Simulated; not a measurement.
Kinetic energies: the exact non-interacting value of the Kohn-Sham orbitals and orbital-free approximations, in hartree. Species: Sb [Kr] 4d10 5s2 5p3; Po+ [Hg] 6p3. Calculated with a radial shooting solver on a logarithmic mesh with Libxc functionals: non-relativistic Kohn-Sham, exchange-only LDA, spin-polarised, spherical densities, point nucleus. Every spin shell is full or empty, so the densities are truly spherical. Functionals are evaluated on that one density, not self-consistently.

\begin{tabular}{lrr}
functional & Sb & Po+ \\ \hline
exact & 6305.57 & 20662.2 \\
Thomas-Fermi & 5973.8 & 19725 \\
von Weizsacker & 2600.9 & 7190.9 \\
TF + vW & 8574.7 & 26916 \\
TF + vW/9 & 6262.8 & 20524 \\
LC94 & 6309.7 & 20668 \\
Perdew 92 & 6263.3 & 20526 \\
Pearson & 6248.0 & 20494 \\
PG1 & 7246.8 & 23176 \\
\end{tabular}

Of two timed runs behind this, the shorter took 0.22 s of wall time and the longer 0.32 s, on one thread (processor not recorded).
